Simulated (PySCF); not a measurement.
These are PBE-D3(BJ)/def2-TZVP // TPSS-D3(BJ)/def2-SVP (PySCF) values and carry that method's errors. Isolated molecules, 0 K electronic values unless said otherwise. 

Reference species: [Cu(CO)(CH3)] (neutral, multiplicity 1).

```
Property                                  Value
-------------------------------------  --------
LUMO                                   -3.18 eV
coordination number                           2
HOMO                                   -5.66 eV
charge on the central atom (Mulliken)   -0.11 e
```

Changed species: [Cu(CNH)(H)] (L = CNH, X = H; the reference has L = CO, X = CH3).

**Question.** Give the shifts of the LUMO, coordination number, HOMO and charge on the central atom (Mulliken).

**Answer.** the LUMO goes up by 0.84 eV, to -2.34 eV; the coordination number hardly moves; the HOMO goes up by 0.33 eV, to -5.33 eV; the charge on the central atom (Mulliken) falls by 0.22 e, to -0.33 e.
